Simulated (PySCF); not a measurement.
CH$_{3}$S (SMILES C[S]), doublet, at a GFN2-xTB geometry; B3LYP/6-31G, TDA (PySCF).

A correct input:

The PySCF input:
```python
from pyscf import gto, scf, dft, tdscf

mol = gto.Mole()
mol.atom = '''
    C     0.01437225    1.10467196    0.00732222
    S    -0.00894335   -0.68739846   -0.00455636
    H     1.04719307    1.44329523    0.02596812
    H    -0.50936900    1.45780609    0.89203890
    H    -0.48096403    1.46924225   -0.88903858
'''
mol.basis = '6-31g'
mol.spin = 1
mol.verbose = 4
mol.build()

mf = dft.UKS(mol)
mf.xc = 'b3lyp'
mf.kernel()
td = mf.TDA()
td.nstates = 5
td.kernel()
td.analyze()
```

It converges to -438.03052 Eh.

Edit:
```diff
 mf.kernel()
-td = mf.TDA()
+td = mf.TDDFT_TDA()
 td.nstates = 5
```

**Question.** Predict the outcome of the edited job.

**Answer.** The class name is misspelt. The run stops with an error: `AttributeError: 'UKS' object has no attribute 'TDDFT_TDA'`.

Edit:
```diff
 td.nstates = 5
+td.analyze()
 td.kernel()
-td.analyze()
```

**Question.** What does the program do after this edit?

**Answer.** td.analyze() was called ahead of td.kernel(). The run stops with an error: `TypeError: unsupported operand type(s) for *: 'NoneType' and 'float'`.

Edit:
```diff
 td.nstates = 5
+td.max_cycle = 1
 td.kernel()
```

**Question.** Predict the outcome of the edited job.

**Answer.** td.max_cycle is too small. The run doesn't converge: `TD-SCF states [0, 1, 2, 3] not converged.`.
